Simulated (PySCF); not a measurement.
Job file and geometry (Å, from GFN2-xTB) of an NMR shielding run on `CCP(=O)(CC)C1CC1`, C7H15OP, PySCF 2.14.0, density-fitted response routines, GIAO PBE0/pcSseg-1 NMR shielding, non-relativistic, gas phase; density fitting, a coarse starting grid and PySCF grid level 2 are the driver's defaults:

```
$ OMP_NUM_THREADS=1 python probes_run.py task.json out

{"job": {"kind": "nmr", "xc": "PBE0", "basis": "pcSseg-1"}, "charge": 0, "multiplicity": 1}
C     -1.371089    -1.397226     1.485703
C     -0.953993    -1.452377     0.026591
P      0.045867    -0.036980    -0.599093
O      0.349261    -0.177981    -2.028357
C     -0.863442     1.518387    -0.202377
C     -2.140435     1.588883    -1.024433
C      1.531692     0.032225     0.456867
C      2.650336    -0.872514     0.031865
C      2.753199     0.594606    -0.207020
H     -1.933676    -2.291879     1.746995
H     -0.500414    -1.342717     2.134123
H     -2.001567    -0.532750     1.678662
H     -0.340476    -2.336792    -0.172078
H     -1.824292    -1.512891    -0.633015
H     -0.185637     2.329503    -0.484443
H     -1.063570     1.594351     0.866008
H     -2.603818     2.570333    -0.943366
H     -1.906448     1.397340    -2.070161
H     -2.858873     0.841500    -0.692942
H      1.385442     0.219463     1.511470
H      2.470583    -1.500085    -0.829614
H      3.267407    -1.325432     0.793977
H      3.442301     1.175941     0.387817
H      2.639906     0.936856    -1.225625
```

Question: Write the output of this run.

Answer: 
```
coarse grid: 19616 points
cycle   1  E = -691.5008514366  dE =  1.277e+00  |g| = 9.597e-01  |ddm| = 4.310e+00
cycle   2  E = -690.9958112579  dE =  5.050e-01  |g| = 1.840e+00  |ddm| = 3.610e+00
cycle   3  E = -691.6747942070  dE = -6.790e-01  |g| = 2.509e-01  |ddm| = 2.949e+00
cycle   4  E = -691.6887280483  dE = -1.393e-02  |g| = 7.211e-02  |ddm| = 2.911e-01
cycle   5  E = -691.6899581256  dE = -1.230e-03  |g| = 7.576e-03  |ddm| = 5.812e-02
cycle   6  E = -691.6899691928  dE = -1.107e-05  |g| = 2.877e-03  |ddm| = 8.799e-03
cycle   7  E = -691.6899709824  dE = -1.790e-06  |g| = 8.085e-04  |ddm| = 3.215e-03
final grid: 182176 points
cycle   8  E = -691.7567276626  dE = -5.542e-05  |g| = 1.308e-02  |ddm| = 3.839e-02
cycle   9  E = -691.7566827306  dE =  4.493e-05  |g| = 1.983e-02  |ddm| = 2.866e-02
cycle  10  E = -691.7567651745  dE = -8.244e-05  |g| = 3.335e-03  |ddm| = 2.019e-02
cycle  11  E = -691.7567673167  dE = -2.142e-06  |g| = 1.662e-04  |ddm| = 3.169e-03
cycle  12  E = -691.7567673221  dE = -5.378e-09  |g| = 7.918e-05  |ddm| = 2.833e-04
cycle  13  E = -691.7567673234  dE = -1.308e-09  |g| = 2.980e-05  |ddm| = 1.030e-04
cycle  14  E = -691.7567673237  dE = -2.156e-10  |g| = 4.576e-06  |ddm| = 3.332e-05
converged SCF energy = -691.7567673237

GIAO shielding tensors (ppm)
atom      isotropic    diamagn.    paramagn.     s11        s22        s33       span
  0 C      177.887     249.724     -71.837    171.458    174.833    187.370     15.912
  1 C      161.280     258.321     -97.041    142.302    159.110    182.429     40.127
  2 P      295.415     967.869    -672.455    229.167    235.209    421.868    192.701
  3 O      270.315     397.279    -126.963    158.605    307.209    345.132    186.527
  4 C      162.237     258.643     -96.406    152.178    156.551    177.980     25.801
  5 C      180.123     247.281     -67.158    173.464    178.548    188.358     14.894
  6 C      178.352     256.764     -78.412    146.264    168.003    220.789     74.525
  7 C      185.168     254.546     -69.377    160.250    180.821    214.434     54.184
  8 C      184.826     254.634     -69.809    159.059    182.357    213.061     54.002
  9 H       30.399      28.675       1.724     25.372     27.031     38.794     13.421
 10 H       30.809      32.575      -1.766     25.576     31.008     35.844     10.269
 11 H       31.028      32.267      -1.239     25.935     30.749     36.401     10.466
 12 H       30.051      33.799      -3.748     26.169     29.231     34.753      8.584
 13 H       29.802      33.493      -3.691     26.284     28.583     34.538      8.255
 14 H       30.137      33.837      -3.700     24.620     30.720     35.071     10.451
 15 H       30.254      35.303      -5.049     27.058     29.449     34.255      7.197
 16 H       30.487      27.801       2.686     25.214     27.398     38.850     13.636
 17 H       29.969      29.795       0.175     24.547     29.693     35.668     11.120
 18 H       30.937      30.830       0.108     25.379     30.636     36.798     11.419
 19 H       31.176      35.235      -4.059     24.474     29.265     39.790     15.316
 20 H       30.920      32.200      -1.281     24.519     29.292     38.948     14.430
 21 H       31.158      30.941       0.216     25.608     25.873     41.992     16.384
 22 H       31.091      30.912       0.180     25.386     25.938     41.950     16.564
 23 H       30.701      32.128      -1.427     24.009     29.350     38.743     14.734
```

Question: Turn these shieldings into chemical shifts. Scale: 13C (σref 186.93), 1H (σref 31.72) against TMS; H3PO4 for 31P (σref 318.38); H2O for 17O (σref 336.08) (reference shieldings calculated alike).

Answer: Averaging equivalent atoms: C 1/4: 25.2; C 6: 8.6; C 0/5: 7.9; C 7/8: 1.9; P 2: 23.0; O 3: 65.8; H 13/14: 1.75; H 12/15: 1.56; H 9/10/11/16/17/18: 1.11; H 20/23: 0.91; H 21/22: 0.59; H 19: 0.54 ppm. Experimental scales use liquid or dissolved standards, which lie at an offset from isolated H2O (liquid H2O: subtract about 36 ppm) and H3PO4.

Size and cost of the density-fitted run: 235 basis functions, 48 s wall time on 1 thread of an Arm Neoverse V2, shared host; peak memory 1.1 GiB.
